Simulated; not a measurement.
The gradient vanishes at this geometry of [Ga(Me)2]+ (point group C2).

```xyz
9

Ga    -0.1458     1.4218     0.0625
C      1.2703     0.0962    -0.9600
H      1.5139    -0.6873    -0.2483
H      2.0499     0.8340    -1.1483
H      0.6895    -0.2128    -1.8274
C     -1.2548    -0.2465     0.9536
H     -1.3491    -0.9932     0.1704
H     -2.1621     0.3014     1.2072
H     -0.6117    -0.5135     1.7903
```
Charge +1, spin multiplicity 3.

### Question
A frequency calculation with PBE0/def2-TZVP, unrestricted as run follows. What does it show?

### Answer
Minimum. Modes (cm⁻¹): 51, 76, 148, 196, 300, 541, 586, 604, 624, 1001, 1078, 1383, 1385, 1395, 1405, 3061, 3064, 3212, 3213, 3238, 3238. At this level the state lies 62.7 kcal/mol above the end found at multiplicity 1. At this point <S²> = 2.02.
